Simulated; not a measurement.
```yaml
crystal:
  periodic: [false, false, false]
  atoms:
    - {symbol: Si, position_ang: [-1.099148, 0.555818, -0.118154]}
    - {symbol: Si, position_ang: [-2.240909, -1.056587, -1.423231]}
    - {symbol: Si, position_ang: [1.358760, -2.487871, -0.364840]}
    - {symbol: Si, position_ang: [-1.494596, 2.798472, 0.485946]}
    - {symbol: Si, position_ang: [0.081852, -1.110096, -1.780027]}
    - {symbol: Si, position_ang: [-0.892436, -1.883589, 0.499525]}
    - {symbol: Si, position_ang: [1.090674, -0.299052, 0.496078]}
    - {symbol: Si, position_ang: [2.491429, 1.242949, 1.596603]}
    - {symbol: Si, position_ang: [0.704394, 2.239955, 0.608101]}
basis:
  gaussian: {orbitals: def2-TZVPD, initial_orbitals: start.molden}
total_charge: -1
magnetization: {spin_polarized: true, initial_magnetization: 1}
hamiltonian: {xc: {name: wB97M-V}}
scf: {omitted_lower_state_checks: [starts]}
output: {orbitals: {seedname: orbitals}}
```

The file start.molden holds the orbitals of an earlier run on this structure, at another level or in another basis.

```sh
$ dft run in.yaml --threads 4 --pin off --events-out ev --progress --plain --max-ram 6963MiB
```

Q: Does this run fit into the memory that it is given?

A: No. It has 387 basis functions, and the program plans for 9 GiB where 7 GiB are given.

The wB97M-V/def2-TZVPD single point behind this (9 atoms in its input) lasted 9.5 s of wall time on 4 threads of Arm Neoverse V1. The host was shared with other jobs. The program was a development build.
